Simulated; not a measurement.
Results of a calculation; reference values are marked as such.
Numerical settings for the californium ion Cf+, [Rn] 5f10 7s1. Code: a radial shooting solver on a logarithmic mesh with Libxc functionals. Model: scalar-relativistic Kohn-Sham, PBEsol, spin-polarised, spherical densities, finite nucleus; open shells are filled with parallel spins first (spin-orbit coupling, left out, can overturn this in heavy ions); Fermi nuclear charge, rms radius 5.84 fm (estimated from 0.836 A^(1/3) + 0.57 fm). The defaults (mesh step 0.008 in ln r, mesh end at 40 bohr or more with all orbitals vanishing there, Anderson mixing 0.5 over 9 steps, residual threshold near 1e-9 with the energy settled to 1e-9 hartree or 1e-11 of itself, here a cap of 90 iterations) give E = -32905.111 hartree and 5f at -9.411 eV in 16 iterations. Run on one thread of a shared host, so times are rough (Intel(R) Xeon(R) 6975P-C): 0.31 s of CPU time, 0.31 s wall, 16 iterations on 2398 mesh points. Changes against that run (0 stands for a change within the tolerance of the run):

setting,iterations,converged,E (mhartree),e(5f) (meV),CPU (s)
mesh step in ln r 0.05,16,yes,+0.566,-0.0754,0.06
mesh step in ln r 0.08,2,no,diverged,-,0.02
mesh step in ln r 0.003,16,yes,0,0,0.79
mesh end (bohr) 5,15,yes,+99,+1.51e+03,0.29
mesh end (bohr) 3,14,level above zero,+2.12e+03,+1.36e+04,0.24
residual threshold 1e-13,24,yes,0,0,0.36
residual threshold 0.1,11,yes,0,+0.542,0.25
mixing 0.05,28,yes,0,0,0.55
"linear mixing, mixing 0.05",90,no,-26.2,-67.9,1.8
"linear mixing, mixing 0.8",90,no,+5.31e+04,+8.32e+03,3.3
mixing history 2,26,yes,0,0,0.49
iteration cap 3,3,no,-635,-714,0.09

Settled on a wrong energy, with an occupied level pushed above zero by the early mesh end: mesh end (bohr) 3 (+2.12 hartree). Apart from these: settings that end as converged yet miss the energy by more than 1 mhartree: mesh end (bohr) 5 (+0.099 hartree). A mesh that ends early acts as a hard wall.
